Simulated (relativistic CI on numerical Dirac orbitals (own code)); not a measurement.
Ions with 71 electrons, Pa XXI to Lr XXXIII

Method of calculation: Dirac-Coulomb-Breit CI, separate exchange-only KLI orbitals for each configuration, QED by a radiative potential, unscaled Slater integrals (own radial code, finite nucleus).

Configuration list (outside the closed core [Kr] 4d10 4f14 5s2): 5p⁶5d³, 5p⁶5d6s², 5p⁶5d²5f, 5p⁶5d²6s, 5p⁵5d⁴, 5p⁶5d5f², 5p⁶5d²6p. Levels of other configurations are missing.

Energies above each ion's lowest level, in eV. Levels are followed by their leading LS label, which can pass from one level to another where the coupling changes.

| Ion | 5p⁶5d³ ⁴F3/2 | 5p⁶5d³ ⁴F5/2 | 5p⁶5d³ ⁴P3/2 | 5p⁶5d³ ²G7/2 | 5p⁶5d³ ⁴P1/2 | 5p⁶5d³ ⁴F7/2 | 5p⁶5d³ ⁴F9/2 |
| --- | --- | --- | --- | --- | --- | --- | --- |
| Pa XXI | 0 | 7.6184 | 9.0484 | 9.925 | 10.175 | 17.456 | 18.452 |
| Cm XXVI | 0 | 12.144 | 13.636 | 14.875 | 14.973 | 26.683 | 27.955 |
| Bk XXVII | 0 | 13.214 | 14.721 | 16.025 | 16.097 | 28.859 | 30.184 |
| Cf XXVIII | 0 | 14.343 | 15.865 | 17.234 | 17.28 | 31.154 | 32.529 |
| Es XXIX | 0 | 15.534 | 17.071 | 18.502 | 18.524 | 33.572 | 34.997 |
| Fm XXX | 0 | 16.788 | 18.34 | 19.833 | 19.831 | 36.116 | 37.59 |
| Md XXXI | 0 | 18.106 | 19.675 | 21.227 | 21.204 | 38.79 | 40.312 |
| No XXXII | ? | ? | ? | ? | ? | ? | ? |
| Lr XXXIII | 0 | 20.947 | 22.548 | 24.216 | 24.151 | 44.546 | 46.162 |

Problem. Fill in the row of No XXXII.

Solution. 5p⁶5d³ ⁴F3/2 0, 5p⁶5d³ ⁴F5/2 19.492, 5p⁶5d³ ⁴P3/2 21.077, 5p⁶5d³ ²G7/2 22.687, 5p⁶5d³ ⁴P1/2 22.643, 5p⁶5d³ ⁴F7/2 41.599, 5p⁶5d³ ⁴F9/2 43.168 (eV).

The lowest level keeps the configuration 5p⁶5d³ and J = 3/2 throughout.

Between Z = 100 and 103 the energy of 5p⁶5d³ ⁴F5/2 follows a local power law Z^7.5. For orientation: electrostatic splittings inside a shell grow about linearly with the screened charge, excitations that change n as its square, and fine structure as its fourth power; written in Z itself the exponents are larger, since the screened charge grows faster in proportion.

Timing: 9 timed runs behind this needed 0.66 to 0.68 s of wall time each (median 0.67 s), on one thread (processor not recorded).
